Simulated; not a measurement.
H I, configuration 5f1 (not the ground configuration).

All-electron calculation, non-relativistic Kohn-Sham, SCAN, spin-polarised, spherical densities, point nucleus; open shells are filled with parallel spins first; meta-GGA in the generalised Kohn-Sham scheme. Program: a radial shooting solver on a logarithmic mesh with Libxc functionals.

Energy parts (eV):
total: -0.600
kinetic: 0.559
electron-nucleus: -1.099
Hartree: 0.394
exchange-correlation: -0.454

Orbitals (lengths in bohr, moments of r in powers of bohr; r(90%) holds 90 % of the orbital's charge):
| orbital | occ. | eigenvalue (eV) | <1/r> | r(90%) | <r^2> | <r> |
|---|---|---|---|---|---|---|
| 5f up | 1 | -0.3494 | 0.04037 | 42.6 | 1069 | 30.90 |

The highest occupied level is 5f up at -0.349 eV. Virial ratio -V/T = 2.07341.

The calculation behind this took 0.04 s of wall time on one thread (processor not recorded).
